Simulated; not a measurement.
Question: These are the eigenvalues of the occupied orbitals of an atom or ion with whole-number occupations (eV). Calculated with a radial shooting solver on a logarithmic mesh with Libxc functionals: Dirac Kohn-Sham, PBE, spin-unpolarised, spherical densities, point nucleus.

| orbital | eigenvalue |
|---|---|
| 1s1/2 | -126885.8 |
| 2s1/2 | -29852.33 |
| 2p1/2 | -29167.00 |
| 2p3/2 | -25016.84 |
| 3s1/2 | -12124.64 |
| 3p1/2 | -11881.07 |
| 3p3/2 | -10739.60 |

Which element is it, and in what charge state? The configuration may be excited. Open shells, if any, are shared by 2j + 1.

Answer: Z = 93, neptunium, charge +80: Np80+ in [Ne] 3s2 3p1. The list shows which subshells hold electrons but not how many an open one holds; the 1s level, -4663 hartree, gives Z - s = 96.6 by -(Z - s)^2/2, which with screening and relativity narrows Z to a few neighbours, and the depths of the outer levels then fix element, charge and occupations together.

Time and hardware: the run behind this took 0.08 s on one thread (processor not recorded).
